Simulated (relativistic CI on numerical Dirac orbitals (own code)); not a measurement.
A reference radial Dirac CI calculation of Pa IV gave the lowest total energy -27211.59090 Ha in 63 SCF steps, from this input:

```
atom Pa  Z=91  charge=3  electrons=88
nucleus A=231  rms_radius_fm=5.6995
hamiltonian dirac-coulomb  breit=on  qed=on  c_scale=1
orbitals kli  potential=per-configuration
slater_scale 1
correlation none
mixing on
grid step=0.0125 r_max=80.9
scf mixing=0.4 start=green max_iterations=150 tolerance=2e-08 node_fill=0.05
configurations
  [Rn] 5f2
  [Rn] 5f 6d
  [Rn] 6d2
  [Rn] 5f 7s
  [Rn] 6d 7s
end
```

One setting was then changed, and the output read:

```
SCF 1: [Rn] 5f2
 iter      energy (Ha)   residual   last orbital (Ha)
    1    -25441.619897   2.72e+00     -2.71574
    2    -25470.613849   7.15e-01     -1.94554
    3    -25473.210868   1.97e-01     -1.76505
    4    -25473.299144   1.22e-01     -1.78169
    5    -25473.322863   8.35e-03     -1.78494
    6    -25473.323278   3.18e-03     -1.78616
    7    -25473.323067   8.41e-04     -1.78638
    8    -25473.323120   8.99e-05     -1.78718
    9    -25473.323115   4.59e-05     -1.78722
   10    -25473.323106   1.03e-06     -1.78723
   11    -25473.323106   4.32e-08     -1.78723
   12    -25473.323106   2.08e-08     -1.78723
   13    -25473.323106   1.07e-09     -1.78723
SCF 2: [Rn] 5f 6d
 iter      energy (Ha)   residual   last orbital (Ha)
    1    -25443.451947   2.63e+00     -1.61019
    2    -25470.406440   7.29e-01     -1.13336
    3    -25473.032099   1.87e-01     -1.00907
    4    -25473.118824   8.80e-02     -1.04293
    5    -25473.129693   1.87e-02     -1.02959
    6    -25473.128717   2.65e-03     -1.02317
    7    -25473.129178   2.46e-04     -1.02428
    8    -25473.129156   3.33e-05     -1.02420
    9    -25473.129152   1.55e-05     -1.02419
   10    -25473.129153   5.97e-07     -1.02420
   11    -25473.129153   4.01e-08     -1.02420
   12    -25473.129153   1.37e-08     -1.02420
SCF 3: [Rn] 6d2
 iter      energy (Ha)   residual   last orbital (Ha)
    1    -25445.035418   2.52e+00     -1.61019
    2    -25470.106996   7.17e-01     -1.16249
    3    -25472.742123   1.85e-01     -1.05004
    4    -25472.820262   6.96e-02     -1.09290
    5    -25472.827331   2.05e-02     -1.08167
    6    -25472.826828   1.72e-03     -1.07439
    7    -25472.827089   2.12e-04     -1.07514
    8    -25472.827106   1.27e-05     -1.07516
    9    -25472.827106   6.43e-06     -1.07517
   10    -25472.827107   2.38e-06     -1.07517
   11    -25472.827106   4.37e-08     -1.07517
   12    -25472.827106   3.65e-09     -1.07517
SCF 4: [Rn] 5f 7s
 iter      energy (Ha)   residual   last orbital (Ha)
    1    -25443.880070   2.61e+00     -1.12732
    2    -25470.239480   7.34e-01     -0.93244
    3    -25472.874920   1.85e-01     -0.86672
    4    -25472.959953   8.75e-02     -0.87206
    5    -25472.970108   2.15e-02     -0.86631
    6    -25472.969073   2.20e-03     -0.86255
    7    -25472.969485   2.19e-04     -0.86279
    8    -25472.969478   1.18e-04     -0.86277
    9    -25472.969465   5.19e-06     -0.86274
   10    -25472.969466   1.42e-06     -0.86274
   11    -25472.969466   3.84e-07     -0.86274
   12    -25472.969466   1.48e-09     -0.86274
SCF 5: [Rn] 6d 7s
 iter      energy (Ha)   residual   last orbital (Ha)
    1    -25445.387881   2.50e+00     -1.12732
    2    -25469.915191   7.20e-01     -0.94318
    3    -25472.555515   1.84e-01     -0.88380
    4    -25472.633570   6.72e-02     -0.89463
    5    -25472.639345   2.71e-02     -0.89037
    6    -25472.638938   5.81e-04     -0.88558
    7    -25472.639044   3.94e-04     -0.88547
    8    -25472.639089   6.84e-05     -0.88550
    9    -25472.639084   5.21e-06     -0.88548
   10    -25472.639084   2.35e-06     -0.88548
   11    -25472.639084   2.51e-07     -0.88548
   12    -25472.639084   2.19e-09     -0.88548
orbital energies (Ha): 5p3/2 -7.7271  5d3/2 -4.6441  5d5/2 -4.5778  6s -2.3632  6p1/2 -1.8448  6p3/2 -1.7872  5f5/2 -1.2657  5f7/2 -1.2575
configuration averages (Ha): Dirac-Coulomb, Breit, QED
  5f2                         -25473.323106    8.098252   12.938029
  5f 6d                       -25473.129153    8.099249   12.938519
  6d2                         -25472.827106    8.100367   12.939065
  5f 7s                       -25472.969466    8.099414   12.938994
  6d 7s                       -25472.639084    8.100548   12.939575
levels: no., configuration, term, J, E (cm-1), weight
   1 5f2                    3H   4                0.0  0.98
   2 5f2                    3H   5             1244.4  1.00
   3 5f2                    3H   6             2589.0  1.00
   4 5f2                    3F   2             4466.5  0.99
   5 5f2                    3F   3             5249.2  1.00
   6 5f2                    3F   4             5397.6  0.56
   7 5f2                    1G   4             7125.0  0.55
   8 5f2                    1D   2            15896.4  0.95
   9 5f2                    3P   0            19955.8  0.99
  10 5f2                    1I   6            20059.2  1.00
  11 5f2                    3P   1            20272.4  0.99
  12 5f2                    3P   2            20895.9  0.95
  13 5f 6d                  1G*  4            43539.2  0.90
  14 5f2                    1S   0            43596.9  0.96
lowest total energy -25452.327619 Ha
end: converged
```

(1) Which setting was changed?
A. SCF mixing
B. grid step
C. speed of light
D. end of the grid

Answers

(1) C. The speed of light × 2.
